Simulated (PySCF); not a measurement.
**HOMO energy and vertical ionisation energy**

ωB97X-D3(BJ)/ma-def2-SVP single points (PySCF) on relaxed neutral molecules. The ionisation energy is the difference of two SCF energies at the neutral's structure.

```json
{"molecule": "2-(methylthio)naphthalene, `CSc1ccc2ccccc2c1` (C11H10S)", "−ε(HOMO) / eV": "8.06", "vertical ionisation energy / eV": "7.79"}
{"molecule": "dimethylphenylphosphine, `CP(C)c1ccccc1` (C8H11P)", "−ε(HOMO) / eV": "8.42", "vertical ionisation energy / eV": "8.15"}
{"molecule": "`COc1ccccc1SC` (C8H10OS)", "−ε(HOMO) / eV": "8.42", "vertical ionisation energy / eV": "8.16"}
{"molecule": "isophosphinoline, `c1ccc2cpccc2c1` (C9H7P)", "−ε(HOMO) / eV": "8.58", "vertical ionisation energy / eV": "8.35"}
{"molecule": "`CC[C@@H]1C[P@@H]1=S` (C4H9PS)", "−ε(HOMO) / eV": "8.70", "vertical ionisation energy / eV": "?"}
{"molecule": "`CC(C)Sc1ccccc1` (C9H12S)", "−ε(HOMO) / eV": "8.97", "vertical ionisation energy / eV": "8.63"}
{"molecule": "`O=c1ccc2ccccc2o1` (C9H6O2)", "−ε(HOMO) / eV": "9.21", "vertical ionisation energy / eV": "8.97"}
{"molecule": "benzyl alcohol, `OCc1ccccc1` (C7H8O)", "−ε(HOMO) / eV": "9.50", "vertical ionisation energy / eV": "9.27"}
{"molecule": "triethyl phosphate, `CCOP(=O)(OCC)OCC` (C6H15O4P)", "−ε(HOMO) / eV": "10.84", "vertical ionisation energy / eV": "10.63"}
```

Task: Fit a straight line to the complete rows and predict the ionisation energy of `CC[C@@H]1C[P@@H]1=S` (C4H9PS).

Result: IE = -0.449 + 1.021·(−ε) (8 points, rms 0.03 eV, correlation 0.999). At 8.70 this gives 8.43 eV; the calculation itself gave 8.54 eV, so the fit is off by 0.11.

(`CC[C@@H]1C[P@@H]1=S` (C4H9PS)) Hardware: 1 thread of Intel Xeon @ 2.50GHz, shared with other jobs. Command: `OMP_NUM_THREADS=1 python redox_run.py task.json out`. Structures, frequencies and single points: 15 min.
